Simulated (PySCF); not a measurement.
Identify the unknown among the candidates.

All candidates are C8H8.

* Triplet: lowest triplet excitation (Tamm–Dancoff): 4.19 eV [TDA B3LYP/def2-SVPD]
* 13C NMR: chemical shifts (computed TMS as zero) by class: 151.2 (2 C), 132.2 (2 C), 127.5 (2 C), 30.6 (2 C) ppm [GIAO PBE0/pcSseg-1]
* Dipole: 0.53 D [B3LYP/def2-SVPD]
* 1H NMR: chemical shifts (computed TMS as zero) by class: 7.50 (2 H), 7.36 (2 H), 3.27 (4 H) ppm [GIAO PBE0/pcSseg-1]
* UV, strongest line: among the 8 lowest singlet transitions: S7 at 6.92 eV (179 nm, f = 0.711) [TDDFT B3LYP/def2-SVPD]
* Rotational structure: rotational constants A, B, C: 4.511, 2.124, 1.471 GHz [GFN2-xTB]
* Polarisability: 88.3 au [B3LYP/def2-SVPD]

Gas-phase values; electronic properties from PySCF, density fitting. Levels stand in brackets. Isolated species at its GFN2-xTB geometry, gas phase. NMR classes are plain means over equivalent atoms (diastereotopic ones count apart unless rotation or inversion swaps them), as if these changed places fast.

Question: Which candidate is it?
A. `C=C(C)C#CC#CC`
B. `C#C/C=C1C=C\1CC`
C. `c1ccc2c(c1)CC2`
D. `CC#C/C=C1C=C\1C`
E. `C=CCC#CC#CC`

Answer: C. It is `c1ccc2c(c1)CC2`. Numbering: `[cH:1]1[cH:2][cH:3][c:4]2[c:5]([cH:6]1)[CH2:7][CH2:8]2`. Its formula, C8H8, gives 5 degrees of unsaturation: 2 rings and 3 π bonds in the structure found (Kekulé form). 8 carbons fall into 4 classes; from least to most shielded: substituted aromatic carbon [C4/C5] (151.2 ppm, 2 C), aromatic CH carbon [C1/C2] (132.2 ppm, 2 C), aromatic CH carbon [C3/C6] (127.5 ppm, 2 C), benzylic-type carbon [C7/C8] (30.6 ppm, 2 C). Hydrogen classes from least to most shielded: 2 H on 2 aromatic CH carbons, C1/C2 (7.50 ppm), 2 H on 2 aromatic CH carbons, C3/C6 (7.36 ppm), 4 H on 2 benzylic-type carbons, C7/C8 (3.27 ppm). The optimised geometry has point group C2v and is an asymmetric top.

The others, at the same levels:
- `C=CCC#CC#CC` fails: it has 8 carbon classes against 4; its computed 13C shifts are 142.3 (1 C), 123.3 (1 C), 79.7 (1 C), 78.3 (1 C), 75.5 (1 C), 72.6 (1 C), 28.9 (1 C), 5.5 (1 C) ppm, 1H shifts are 6.10 (1 H), 5.39 (1 H), 5.34 (1 H), 3.15 (2 H), 2.12 (3 H) ppm and rotational constant A is 10.023 GHz (against 4.511 GHz).
- `CC#C/C=C1C=C\1C` fails: its computed lowest triplet excitation (Tamm–Dancoff) is 3.07 eV (against 4.19 eV), strongest line among the 8 lowest singlet transitions is S5 at 5.45 eV (227 nm, f = 0.580) (against S7 at 6.92 eV) and static isotropic polarisability is 102.8 au (against 88.3 au).
- `C#C/C=C1C=C\1CC` fails: it has 8 carbon classes against 4; its computed 13C shifts are 158.3 (1 C), 136.3 (1 C), 135.5 (1 C), 87.8 (1 C), 79.6 (1 C), 63.4 (1 C), 23.5 (1 C), 12.8 (1 C) ppm, 1H shifts are 7.98 (1 H), 4.66 (1 H), 2.70 (2 H), 2.20 (1 H), 1.45 (3 H) ppm and rotational constant A is 10.292 GHz (against 4.511 GHz).
- `C=C(C)C#CC#CC` fails: it has 8 carbon classes against 4; its computed 13C shifts are 134.1 (1 C), 132.9 (1 C), 89.1 (1 C), 86.3 (1 C), 79.1 (1 C), 72.1 (1 C), 26.9 (1 C), 6.0 (1 C) ppm, 1H shifts are 5.81 (1 H), 5.76 (1 H), 2.22 (3 H), 2.00 (3 H) ppm and rotational constant A is 8.889 GHz (against 4.511 GHz).

Each candidate is one conformer, not necessarily the lowest. Dipoles, sizes and rotational constants follow the conformer. The torsions of the flexible species, by atom-mapped SMILES:
- `[CH2:1]=[CH:2][CH2:3][C:4]#[C:5][C:6]#[C:7][CH3:8]`: C1–C2–C3–C4 -120°
- `[CH:1]#[C:2]/[CH:3]=[C:4]1[CH:5]=[C:6]\1[CH2:7][CH3:8]`: C5–C6–C7–C8 0°

Wall time of the runs with 16 atoms in the input: PBE0/pcSseg-1 NMR shielding (4 runs), 22 to 39 s each; TDDFT PBE0/def2-SVPD, 40 s; TDDFT B3LYP/def2-SVPD (2 runs), 44 to 65 s each. They ran on one thread of Arm Neoverse N1 or Intel Xeon Platinum 8488C (where recorded). Each time covers all that its run computed. Some hosts were shared with other jobs, which can slow a run.
